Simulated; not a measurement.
The same group exchange along the group Ti, Zr, Hf.

Gas-phase electronic energies from the program, PBE0-D4/def2-TZVP geometries. CBS: MP2 limit from def2 TZ/QZ plus the TZ coupled-cluster correction, frozen cores. Functionals use def2-TZVPP. Elements past krypton have def2 core potentials. For Hf, I, Ti, Zr outer-core shells are correlated without core-valence functions, which leaves a few kJ/mol of doubt a bond. Scalar relativity is left out up to krypton. One conformer a species, not always the lowest.

```tsv
reaction	ωB97X-V (kJ/mol)
`[CH3][Ti]([F])([F])[F]` + `COC(Cl)I` → `[F][Ti]([F])([F])[I]` + `COC(C)Cl`	-192
`[CH3][Zr]([F])([F])[F]` + `COC(Cl)I` → `[F][Zr]([F])([F])[I]` + `COC(C)Cl`	-231
`[CH3][Hf]([F])([F])[F]` + `COC(Cl)I` → `[F][Hf]([F])([F])[I]` + `COC(C)Cl`	-226
```

Q: Give the CCSD(T)/CBS values in the same order. (Estimate.)

A: Computed: -185, -225, -219 kJ/mol.

Largest T1 diagnostic: 0.023, for `[F][Ti]([F])([F])[I]`.

Wall-clock times of runs on species here (5 to 12 atoms): PBE0-D4/def2-TZVPP single point (8 runs), 1.9 to 4.4 s each; CCSD(T)/def2-TZVPP single point (8 runs), 1.9 to 4.7 min each. They ran on 4 threads of various Arm Neoverse and Intel Xeon processors. The hosts were shared, and the program was a development build.
